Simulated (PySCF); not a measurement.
Dipole response of Rn⁺ (radon, charge +1)

[Xe] 4f14 5d10 6s2 6p5, 2P determinant. Calculation: PySCF 2.14, in aug-cc-pwCVTZ-DK3 (11s10p8d5f1g, 125 functions); the spin-free X2C one-electron Hamiltonian (Gaussian nucleus). Coupled (time-dependent) response in atomic units; α is the mean over directions.

```
method  mean α (bohr³)         α xx, yy, zz  C₆ (like pair)  S(−4)
  BP86           22.50  21.07, 23.22, 23.22           230.0  79.60
```

S(−4) is the Cauchy moment in α(ω) = α(0) + S(−4) ω² + …

Spin-orbit coupling is absent.

α(iu) at BP86:

```json
{"u (hartree)": "0", "α(iu) (bohr³)": "22.50"}
{"u (hartree)": "0.0500", "α(iu) (bohr³)": "22.30"}
{"u (hartree)": "0.100", "α(iu) (bohr³)": "21.74"}
{"u (hartree)": "0.200", "α(iu) (bohr³)": "19.79"}
{"u (hartree)": "0.300", "α(iu) (bohr³)": "17.33"}
{"u (hartree)": "0.500", "α(iu) (bohr³)": "12.73"}
{"u (hartree)": "0.750", "α(iu) (bohr³)": "8.787"}
{"u (hartree)": "1.00", "α(iu) (bohr³)": "6.393"}
{"u (hartree)": "1.50", "α(iu) (bohr³)": "3.903"}
{"u (hartree)": "2.00", "α(iu) (bohr³)": "2.703"}
{"u (hartree)": "3.00", "α(iu) (bohr³)": "1.569"}
{"u (hartree)": "5.00", "α(iu) (bohr³)": "0.7376"}
```

A single London oscillator, α(iu) = α/(1 + u²/ω²), gives C₆ = (3/4) ω α². Matching the computed C₆ needs ω = 4 × 230.0 / (3 × 22.50²) = 0.606 hartree.

For an ion, C₆ is the dispersion term alone; charge-induced terms of lower order in 1/R come first.

The components differ because the open shell of this determinant is not spherical; for a pure term their mean is the scalar polarisability.

Spin-orbit coupling, absent here, splits the open shell strongly.
